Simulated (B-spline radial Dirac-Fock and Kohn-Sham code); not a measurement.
Model: relaxed Dirac-Fock hole states (ΔSCF) with Breit and QED corrections and a finite nucleus. Program: a radial finite-basis atomic code. Free neutral atoms.

Problem. Order these X-ray lines by photon energy, lowest first.
A. No Mζ1
B. Cf Mα1
C. Te Lβ4
D. Pm Lℓ
E. Hg Lℓ
F. K Kα2

Solution. A (3271.4 eV), F (3310.9 eV), B (3726.9 eV), C (4072.6 eV), D (4807.0 eV), E (8713.7 eV).

Values without a named source are computed, but for edge energies of neutral atoms, which are taken from tables.
